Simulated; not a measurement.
An input meant for C53H42N2O4⁺, that is spiro-OMeTAD half with one electron fewer (charge 1, doublet; with a point charge).

```yaml
crystal:
  periodic: [false, false, false]
  atoms:
    - {symbol: C, position_ang: [-7.779697, -2.815929, -3.831564]}
    - {symbol: O, position_ang: [-6.708390, -1.901782, -3.935405]}
    - {symbol: C, position_ang: [-6.272872, -1.288392, -2.796698]}
    - {symbol: C, position_ang: [-5.207731, -0.374402, -2.949835]}
    - {symbol: C, position_ang: [-4.700938, 0.316413, -1.850450]}
    - {symbol: C, position_ang: [-5.222754, 0.096627, -0.553175]}
    - {symbol: N, position_ang: [-4.704302, 0.795749, 0.568678]}
    - {symbol: C, position_ang: [-5.593740, 1.276371, 1.565188]}
    - {symbol: C, position_ang: [-6.810259, 1.892230, 1.212757]}
    - {symbol: C, position_ang: [-7.705550, 2.343491, 2.193608]}
    - {symbol: C, position_ang: [-7.383117, 2.206205, 3.559345]}
    - {symbol: O, position_ang: [-8.176855, 2.615420, 4.590825]}
    - {symbol: C, position_ang: [-9.420686, 3.211411, 4.279508]}
    - {symbol: C, position_ang: [-6.157821, 1.602481, 3.918256]}
    - {symbol: C, position_ang: [-5.283118, 1.135023, 2.938164]}
    - {symbol: C, position_ang: [-3.317276, 1.036677, 0.674576]}
    - {symbol: C, position_ang: [-2.833186, 2.251663, 1.223485]}
    - {symbol: C, position_ang: [-1.460508, 2.517370, 1.296580]}
    - {symbol: C, position_ang: [-0.542343, 1.573213, 0.803660]}
    - {symbol: C, position_ang: [-1.031824, 0.354456, 0.268188]}
    - {symbol: C, position_ang: [-2.390319, 0.071357, 0.208366]}
    - {symbol: C, position_ang: [0.122518, -0.517025, -0.223890]}
    - {symbol: C, position_ang: [0.212763, -1.886251, 0.445126]}
    - {symbol: C, position_ang: [0.369902, -2.179424, 1.801289]}
    - {symbol: C, position_ang: [0.458665, -3.526940, 2.195057]}
    - {symbol: C, position_ang: [0.391643, -4.558515, 1.239120]}
    - {symbol: C, position_ang: [0.234319, -4.263805, -0.124761]}
    - {symbol: C, position_ang: [0.146043, -2.919192, -0.521433]}
    - {symbol: C, position_ang: [-0.007697, -2.306667, -1.848195]}
    - {symbol: C, position_ang: [-0.142954, -2.878695, -3.123873]}
    - {symbol: C, position_ang: [-0.288118, -2.031203, -4.233842]}
    - {symbol: C, position_ang: [-0.295920, -0.632306, -4.074729]}
    - {symbol: C, position_ang: [-0.159394, -0.056173, -2.798882]}
    - {symbol: C, position_ang: [-0.015001, -0.898783, -1.694728]}
    - {symbol: C, position_ang: [1.330400, 0.362815, 0.094384]}
    - {symbol: C, position_ang: [2.670024, 0.069961, -0.124602]}
    - {symbol: C, position_ang: [3.656391, 0.997379, 0.293535]}
    - {symbol: N, position_ang: [5.025870, 0.690201, 0.136668]}
    - {symbol: C, position_ang: [5.473876, -0.646411, 0.308506]}
    - {symbol: C, position_ang: [4.944159, -1.461164, 1.328726]}
    - {symbol: C, position_ang: [5.360564, -2.790377, 1.486014]}
    - {symbol: C, position_ang: [6.349700, -3.325001, 0.635919]}
    - {symbol: O, position_ang: [6.309770, -5.150727, 2.009156]}
    - {symbol: C, position_ang: [6.309770, -5.450727, 1.709156]}
    - {symbol: C, position_ang: [6.898948, -2.507384, -0.375472]}
    - {symbol: C, position_ang: [6.459629, -1.194521, -0.544952]}
    - {symbol: C, position_ang: [5.962690, 1.707348, -0.180003]}
    - {symbol: C, position_ang: [7.225888, 1.749263, 0.456343]}
    - {symbol: C, position_ang: [8.155613, 2.735985, 0.130557]}
    - {symbol: C, position_ang: [7.846290, 3.727365, -0.826546]}
    - {symbol: O, position_ang: [8.819514, 4.652852, -1.069510]}
    - {symbol: C, position_ang: [8.564327, 5.650593, -2.037164]}
    - {symbol: C, position_ang: [6.585031, 3.702127, -1.456441]}
    - {symbol: C, position_ang: [5.663314, 2.692810, -1.141297]}
    - {symbol: C, position_ang: [3.249265, 2.216743, 0.892534]}
    - {symbol: C, position_ang: [1.894306, 2.510079, 1.089279]}
    - {symbol: C, position_ang: [0.917206, 1.575375, 0.702681]}
    - {symbol: C, position_ang: [-6.275771, -0.826659, -0.404575]}
    - {symbol: C, position_ang: [-6.808747, -1.504541, -1.511185]}
    - {symbol: H, position_ang: [-7.979927, -3.185214, -4.855128]}
    - {symbol: H, position_ang: [-7.528444, -3.683705, -3.179217]}
    - {symbol: H, position_ang: [-8.703428, -2.334106, -3.435788]}
    - {symbol: H, position_ang: [-4.798649, -0.212181, -3.957734]}
    - {symbol: H, position_ang: [-3.879384, 1.033575, -1.989708]}
    - {symbol: H, position_ang: [-7.063988, 2.011012, 0.148948]}
    - {symbol: H, position_ang: [-8.646631, 2.814428, 1.877983]}
    - {symbol: H, position_ang: [-9.299536, 4.151695, 3.693743]}
    - {symbol: H, position_ang: [-10.082320, 2.521278, 3.706053]}
    - {symbol: H, position_ang: [-9.904811, 3.452043, 5.244874]}
    - {symbol: H, position_ang: [-5.923282, 1.494282, 4.987659]}
    - {symbol: H, position_ang: [-4.339084, 0.651020, 3.229323]}
    - {symbol: H, position_ang: [-3.556217, 2.998323, 1.581795]}
    - {symbol: H, position_ang: [-1.112644, 3.473714, 1.716887]}
    - {symbol: H, position_ang: [-2.747832, -0.880488, -0.210022]}
    - {symbol: H, position_ang: [0.423888, -1.368616, 2.544096]}
    - {symbol: H, position_ang: [0.580001, -3.777984, 3.260307]}
    - {symbol: H, position_ang: [0.461410, -5.607802, 1.565395]}
    - {symbol: H, position_ang: [0.183771, -5.073800, -0.868654]}
    - {symbol: H, position_ang: [-0.138911, -3.971957, -3.253395]}
    - {symbol: H, position_ang: [-0.397066, -2.464535, -5.240014]}
    - {symbol: H, position_ang: [-0.411296, 0.015572, -4.957501]}
    - {symbol: H, position_ang: [-0.167969, 1.036994, -2.668520]}
    - {symbol: H, position_ang: [2.967991, -0.876179, -0.598731]}
    - {symbol: H, position_ang: [4.177427, -1.053201, 2.002975]}
    - {symbol: H, position_ang: [4.909329, -3.395529, 2.283746]}
    - {symbol: H, position_ang: [6.826971, -6.422283, 1.597640]}
    - {symbol: H, position_ang: [6.501144, -5.057163, 2.733809]}
    - {symbol: H, position_ang: [5.213219, -5.610293, 1.592449]}
    - {symbol: H, position_ang: [7.665659, -2.938787, -1.035532]}
    - {symbol: H, position_ang: [6.882539, -0.574491, -1.348708]}
    - {symbol: H, position_ang: [7.474235, 0.988456, 1.211232]}
    - {symbol: H, position_ang: [9.140764, 2.772237, 0.619459]}
    - {symbol: H, position_ang: [7.694584, 6.290626, -1.759977]}
    - {symbol: H, position_ang: [8.374291, 5.215558, -3.045382]}
    - {symbol: H, position_ang: [9.471781, 6.282494, -2.085089]}
    - {symbol: H, position_ang: [6.312165, 4.453923, -2.210014]}
    - {symbol: H, position_ang: [4.687452, 2.670348, -1.649315]}
    - {symbol: H, position_ang: [4.018509, 2.931875, 1.217497]}
    - {symbol: H, position_ang: [1.606383, 3.459344, 1.567124]}
    - {symbol: H, position_ang: [-6.691353, -1.012613, 0.596467]}
    - {symbol: H, position_ang: [-7.633284, -2.212654, -1.352785]}
basis:
  gaussian: {orbitals: cc-pVDZ, fitting: {mean_field: def2-universal-jkfit}, point_charges: [{charge: 0.50, position_ang: [14.018, 0.084, 0.637]}]}
total_charge: 1
magnetization: {spin_polarized: true, initial_magnetization: 1}
hamiltonian: {xc: {name: PBE0}, dispersion: d3bjatm}
output: {forces: true}
```

```sh
$ dft run in.yaml --threads 10 --pin off --events-out ev --progress --plain --max-ram 110592MiB --backend cuda --devices 0, --max-vram 75GiB
```

It prints (some lines left out):

```
Functional definition: PBE0
5193 factors; integrals over basis functions are off by at most 2.5e-1 eV
mean field evaluation 1: about -66398.0572 eV, gradient 1.1e2 eV
mean field evaluation 2: about -66350.4581 eV, gradient 1.3e2 eV
mean field evaluation 4: about -66450.5987 eV, gradient 2.8e1 eV
mean field evaluation 8: about -66454.8774 eV, gradient 2.6e0 eV
mean field evaluation 16: about -66454.8908 eV, gradient 3.9e-2 eV
mean field evaluation 32: about -66454.8908 eV, gradient 2.9e-5 eV
mean field -66454.89082913 eV, -2442.1721932278 hartree, gradient 2.9e-5 eV, S^2 0.765735; 3 other end points of the search recorded, 0 dependent functions left out
reference -66454.89093848 eV, -2442.1721972463 hartree; 203, 202 occupied and 833, 834 virtual orbitals, 5193 factors
Total energy: -66458.72735680 eV, -2442.3131830190 hartree
Atom 0 force    -0.362375    -0.281954     0.109929 eV/Å
Atom 1 force     0.297331     0.397620     0.705162 eV/Å
Atom 2 force    -0.144976    -0.170146    -0.215827 eV/Å
Atom 3 force     0.024677     0.064361     0.167169 eV/Å
Atom 4 force    -0.037063    -0.140465    -0.072224 eV/Å
Atom 5 force    -0.084340    -0.186671    -0.226754 eV/Å
Atom 6 force     0.423631     0.109641    -0.005594 eV/Å
Atom 7 force    -0.208077     0.161424     0.237256 eV/Å
Atom 8 force    -0.076177    -0.051265     0.116301 eV/Å
Atom 9 force     0.198739    -0.070463    -0.093600 eV/Å
Atom 10 force    -0.220420     0.111188     0.187134 eV/Å
Atom 11 force     0.484475    -0.248962    -0.646848 eV/Å
Atom 12 force    -0.366668     0.160910    -0.173789 eV/Å
Atom 13 force     0.048425    -0.043318    -0.149202 eV/Å
Atom 14 force    -0.073052     0.113041     0.032131 eV/Å
Atom 15 force    -0.263077    -0.156956    -0.059577 eV/Å
Atom 16 force     0.337404     0.169690     0.177636 eV/Å
Atom 17 force    -0.417652     0.071984     0.027996 eV/Å
Atom 18 force     0.230273    -0.095584    -0.066067 eV/Å
Atom 19 force    -0.266820    -0.111629    -0.048065 eV/Å
Atom 20 force     0.282816     0.027381    -0.121242 eV/Å
Atom 21 force     0.003486    -0.002038     0.002736 eV/Å
Atom 22 force     0.017375    -0.381646     0.074475 eV/Å
Atom 23 force    -0.005517    -0.102553    -0.127908 eV/Å
Atom 24 force    -0.013128     0.019599    -0.168745 eV/Å
Atom 25 force    -0.017152     0.197321    -0.040654 eV/Å
Atom 26 force     0.003879     0.142500     0.094715 eV/Å
Atom 27 force     0.033932    -0.009779     0.353231 eV/Å
Atom 28 force    -0.026678     0.261550    -0.230594 eV/Å
Atom 29 force    -0.000491     0.161658     0.047306 eV/Å
Atom 30 force     0.024411     0.092275     0.173550 eV/Å
Atom 31 force     0.005078    -0.103210     0.114474 eV/Å
Atom 32 force    -0.001635    -0.163945     0.008036 eV/Å
Atom 33 force    -0.032853    -0.195628    -0.337665 eV/Å
Atom 34 force     0.271702    -0.112498    -0.060199 eV/Å
Atom 35 force    -0.288131    -0.083302     0.103382 eV/Å
Atom 36 force     0.272174    -0.151009    -0.082489 eV/Å
Atom 37 force    -0.434238     0.111829     0.096526 eV/Å
Atom 38 force     0.162964    -0.534082    -0.020457 eV/Å
Atom 39 force    -0.561737    -0.031865     0.512404 eV/Å
Atom 40 force     0.772865     1.140698    -1.434956 eV/Å
Atom 41 force     0.871271    -1.060304     0.698996 eV/Å
Atom 42 force    20.163029  1137.608125  1144.927577 eV/Å
Atom 43 force   -17.138491 -1146.286942 -1165.963636 eV/Å
Atom 44 force    -0.848975     0.183687     0.562584 eV/Å
Atom 45 force     0.257797     0.193408    -0.327062 eV/Å
Atom 46 force     0.178160     0.249957    -0.010257 eV/Å
Atom 47 force     0.047654     0.064806    -0.105251 eV/Å
Atom 48 force    -0.189337    -0.056401    -0.038396 eV/Å
Atom 49 force     0.064506     0.173471    -0.097172 eV/Å
Atom 50 force    -0.492713    -0.503997     0.121987 eV/Å
Atom 51 force    -0.157878     0.281356    -0.291300 eV/Å
Atom 52 force    -0.004474    -0.161552     0.101014 eV/Å
Atom 53 force     0.091573     0.047695     0.106687 eV/Å
Atom 54 force    -0.332059     0.263832     0.015549 eV/Å
Atom 55 force     0.420401     0.054656     0.030421 eV/Å
Atom 56 force    -0.244463    -0.108908    -0.029483 eV/Å
Atom 57 force    -0.068955     0.003212    -0.137357 eV/Å
Atom 58 force     0.151905     0.126104     0.137614 eV/Å
Atom 59 force     0.114522     0.159517     0.302188 eV/Å
Atom 60 force    -0.003379     0.287277    -0.211455 eV/Å
Atom 61 force     0.319710    -0.089333    -0.148601 eV/Å
Atom 62 force    -0.125984    -0.030138     0.306849 eV/Å
Atom 63 force    -0.234474    -0.179625     0.019568 eV/Å
Atom 64 force     0.063251    -0.016103     0.302923 eV/Å
Atom 65 force     0.295835    -0.138430     0.097550 eV/Å
Atom 66 force     0.035956    -0.295971     0.209253 eV/Å
Atom 67 force     0.256560     0.172442     0.218204 eV/Å
Atom 68 force     0.210757    -0.105391    -0.277966 eV/Å
Atom 69 force    -0.067498     0.020212    -0.334959 eV/Å
Atom 70 force    -0.276654     0.117007    -0.063067 eV/Å
Atom 71 force     0.209134    -0.203018    -0.107303 eV/Å
Atom 72 force    -0.142645    -0.276972    -0.143227 eV/Å
Atom 73 force     0.110884     0.254363     0.116811 eV/Å
Atom 74 force    -0.016679    -0.236864    -0.189812 eV/Å
Atom 75 force    -0.046011     0.078588    -0.321840 eV/Å
Atom 76 force    -0.019022     0.322032    -0.106965 eV/Å
Atom 77 force     0.020019     0.240295     0.229263 eV/Å
Atom 78 force    -0.002382     0.328332     0.033699 eV/Å
Atom 79 force     0.033235     0.131876     0.308055 eV/Å
Atom 80 force     0.039600    -0.197691     0.270159 eV/Å
Atom 81 force     0.004147    -0.298238    -0.058890 eV/Å
Atom 82 force    -0.083223     0.256048     0.128469 eV/Å
Atom 83 force     0.150782     0.109773    -0.138776 eV/Å
Atom 84 force    -0.414963     0.028463     0.223382 eV/Å
Atom 85 force     1.926624    -2.576234    -2.838509 eV/Å
Atom 86 force     4.363536    16.763551    29.711655 eV/Å
Atom 87 force    -9.575433    -5.425085    -6.199566 eV/Å
Atom 88 force    -0.130839     0.310002     0.001365 eV/Å
Atom 89 force    -0.157017    -0.017397     0.160368 eV/Å
Atom 90 force    -0.092578     0.217206    -0.220558 eV/Å
Atom 91 force    -0.322911     0.003434    -0.133860 eV/Å
Atom 92 force     0.296230    -0.231411    -0.022731 eV/Å
Atom 93 force     0.089362     0.079081     0.336238 eV/Å
Atom 94 force    -0.273417    -0.238815     0.062017 eV/Å
Atom 95 force     0.095112    -0.238373     0.231893 eV/Å
Atom 96 force     0.296376    -0.000160     0.124129 eV/Å
Atom 97 force    -0.225840    -0.198689    -0.078741 eV/Å
Atom 98 force     0.120653    -0.292856    -0.127835 eV/Å
Atom 99 force     0.112525     0.034648    -0.276820 eV/Å
Atom 100 force     0.252758     0.207433    -0.044669 eV/Å
Dipole moment:    -0.280929    -0.652323     1.096309 e Å
```

In this input one atom was put on top of another. Self-consistency was reached. The result belongs to that input, not to the species as meant.

Timing: the run behind this (101 atoms in its input) needed 34 s (wall time) on one NVIDIA H100 GPU, with 10 threads of AMD EPYC 7R13. The host was shared, and the program was a development build.
